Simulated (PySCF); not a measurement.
Work out the structure from these simulated measurements.

Formula: C6HF5.

| Item | Value |
| --- | --- |
| 1H NMR | chemical shifts (computed TMS as zero) by class: 7.17 (1 H) ppm [GIAO PBE0/pcSseg-1] |
| Dipole | 1.38 D [PBE0/pcSseg-1] |
| NMR, other nuclei | isotropic shieldings of nuclei other than C and H, by class: 316 (2 F), 335 (1 F), 345 (2 F) ppm [GIAO PBE0/pcSseg-1] |
| 13C NMR | chemical shifts (computed TMS as zero) by class: 156.3 (2 C), 153.1 (1 C), 147.9 (2 C), 107.6 (1 C) ppm [GIAO PBE0/pcSseg-1] |
| Rotational structure | rotational constants A, B, C: 1.468, 1.032, 0.606 GHz [GFN2-xTB] |

Electronic properties: PySCF, gas phase, density fitting. Levels stand in brackets. Geometry: GFN2-xTB; no solvent, vibrations or thermal averaging. NMR classes are plain means over equivalent atoms (diastereotopic ones count apart unless rotation or inversion swaps them), as if these changed places fast.

Question: Propose a structure and show how it fits.

Answer: Numbering: `[F:1][c:2]1[cH:3][c:4]([F:5])[c:6]([F:7])[c:8]([F:9])[c:10]1[F:11]`. Its formula, C6HF5, gives 4 degrees of unsaturation: 1 ring and 3 π bonds in the structure found (Kekulé form). 6 carbons fall into 4 classes; from least to most shielded: aromatic C–F carbon [C2/C4] (156.3 ppm, 2 C), aromatic C–F carbon [C8] (153.1 ppm), aromatic C–F carbon [C6/C10] (147.9 ppm, 2 C), aromatic CH carbon [C3] (107.6 ppm). The one hydrogen (7.17 ppm): aromatic hydrogen. The other shieldings belong to: 316 ppm, aryl fluorine [F1/F5]; 335 ppm, aryl fluorine [F9]; 345 ppm, aryl fluorine [F7/F11]. The optimised geometry has point group C2v and is an asymmetric top. Structure: `Fc1cc(F)c(F)c(F)c1F`. The assignments are read from this structure; whether some other isomer fits the data as well wasn't checked.

The PBE0/pcSseg-1 NMR shielding run behind this (12 atoms in its input) took 45 s on one thread (processor not recorded).
